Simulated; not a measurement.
Reaction (ligand exchange at a Zn–C bond): `[ZnH][CH2]C1CO1` + `[OH][GeH3]` → `[ZnH][O][GeH3]` + `CC1CO1`

Calculated with an electronic-structure code (gas phase, PBE0-D4/def2-TZVP geometries, no zero-point term in ΔE). CCSD(T)/CBS adds triple-zeta CCSD(T) − MP2 to the extrapolated MP2 energy (def2 sets, frozen cores). DFT in def2-TZVPP. B3LYP here is the variant with VWN-RPA as its local correlation; programs differ in this. For Ge outer-core shells are correlated without core-valence functions, which leaves a few kJ/mol of doubt a bond. Scalar relativity is left out up to krypton. Each species was taken in one conformer, which may not be the lowest.

Problem. Is it downhill or uphill in electronic energy at CCSD(T)/CBS, and by how much? (Estimate.)

Solution. The program gave: Downhill: ΔE = -76.8 kJ/mol.

Problem. What do these levels give: r2SCAN-D4, ωB97M-V, B3LYP, HF/def2-TZVPP, CCSD/def2-TZVPP, CCSD/CBS(def2)? (An estimate is asked.)

Solution. The program gave: r2SCAN-D4 -75.9, ωB97M-V -70.3, B3LYP -82.3, HF/def2-TZVPP -96.7, CCSD/def2-TZVPP -78.1, CCSD/CBS(def2) -80.1 kJ/mol.

Largest T1 diagnostic among the species: 0.016.

The D4 term adds +4.3 kJ/mol with B3LYP and +2.2 kJ/mol with PBE0; it sums over pairs of atoms, weighted by their polarisabilities, and B3LYP, whose exchange is more repulsive, gets the larger term. In def2-TZVPP, CCSD(T) changes the Hartree–Fock value by +22.0 kJ/mol (the triples alone add +3.3 kJ/mol) and MP2 by +21.2 kJ/mol.

Wall-clock times of runs on species here (6 to 11 atoms): PBE0-D4/def2-TZVPP single point (4 runs), 0.4 to 4.4 s each on 2 to 4 threads, plus one NVIDIA H100 GPU for one of the runs; PBE0-D4/def2-TZVP vibrational analysis (3 runs), 11 s to 3.2 min each on 2 to 4 threads. They ran on various AMD EPYC and Intel Xeon processors (where recorded). Some hosts and some GPUs were shared with other jobs. The program was a development build.
